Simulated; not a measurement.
Computed with an electronic-structure code on PBE0-D4/def2-TZVP structures; ΔE is electronic, products minus reactants. CBS: MP2 limit from def2 TZ/QZ plus the TZ coupled-cluster correction, frozen cores. This one scheme is used for every species. DFT in def2-TZVPP. Each species was taken in one conformer, which may not be the lowest.

Consider the substitution at a C–Si bond: `C=C(C)[SiH2][SiH3]` + H–F → `C=C(C)F` + disilane.

`C=C(C)[SiH2][SiH3]`:

Cartesian coordinates in Å:
```
C 2.039 -0.519 0.571
C 0.839 0.060 0.604
C 0.675 1.536 0.813
Si -0.697 -0.980 0.358
Si -1.785 -0.394 -1.634
H 2.952 0.060 0.694
H 2.160 -1.587 0.423
H 1.641 2.032 0.937
H 0.067 1.742 1.699
H 0.158 2.001 -0.033
H -1.650 -0.761 1.485
H -0.322 -2.420 0.321
H -0.906 -0.663 -2.805
H -2.124 1.057 -1.632
H -3.047 -1.166 -1.800
```

H–F:

Z-matrix (Å, degrees):
```
F
H 1 0.920
```

`C=C(C)F`:

Cartesian coordinates in Å:
```
C 1.055 -0.465 0.813
C 0.089 0.311 0.355
C -0.793 0.100 -0.815
F -0.188 1.467 0.990
H 1.625 -0.184 1.689
H 1.285 -1.393 0.312
H -1.840 0.081 -0.502
H -0.679 0.921 -1.528
H -0.554 -0.838 -1.313
```

`[SiH3][SiH3]`:

Cartesian coordinates in Å:
```
Si -0.282 -0.669 -0.917
Si 0.282 0.668 0.917
H -1.230 0.052 -1.809
H 0.937 -1.013 -1.697
H -0.925 -1.929 -0.458
H -0.937 1.016 1.695
H 0.929 1.927 0.458
H 1.227 -0.054 1.810
```

CCSD(T)/CBS gives +60.6 kJ/mol.

(1) Another level gave +35.1 kJ/mol. Which?
A. revPBE-D4/def2-TZVPP
B. CAM-B3LYP/def2-TZVPP
C. LDA (SPW92)/def2-TZVPP
D. PBE-D4/def2-TZVPP

Largest T1 diagnostic among the species: 0.013.

Answers

(1) C. LDA (SPW92) 35.1, PBE-D4 44.4, CAM-B3LYP 27.3, revPBE-D4 51.3 kJ/mol.

In def2-TZVPP, CCSD(T) changes the Hartree–Fock value by +29.4 kJ/mol (the triples alone add +3.7 kJ/mol) and MP2 changes it by +42.6 kJ/mol. From BLYP to BHLYP (50 % exact exchange), in def2-TZVPP and without D4, ΔE moves by +7.8 kJ/mol. At CCSD(T), def2-SVP lies −26.9 kJ/mol from the extrapolated value and def2-TZVPP −6.0 kJ/mol.

CCSD(T)/CBS has its own doubt, a few kJ/mol and more with outer-core shells, so smaller differences from it don't rank the levels.

Wall times of runs on species here (2 to 15 atoms): revPBE-D4/def2-TZVPP single point (4 runs), 0.15 to 3.1 s each; CCSD(T)/def2-SVP single point (4 runs), 0.15 to 9 s each; PBE-D4/def2-TZVPP single point (4 runs), 0.2 to 3.9 s each; PBE0-D4/def2-TZVP relaxation (4 runs), 0.76 to 82 s each; CCSD(T)/def2-TZVPP single point (4 runs), 0.25 s to 18 min each; PBE0-D4/def2-TZVP vibrational analysis (4 runs), 1.2 s to 4.9 min each. They ran on 2 to 4 threads of Arm Neoverse V1 or Arm Neoverse V2 (where recorded). Some hosts were shared with other jobs. The program was a development build.
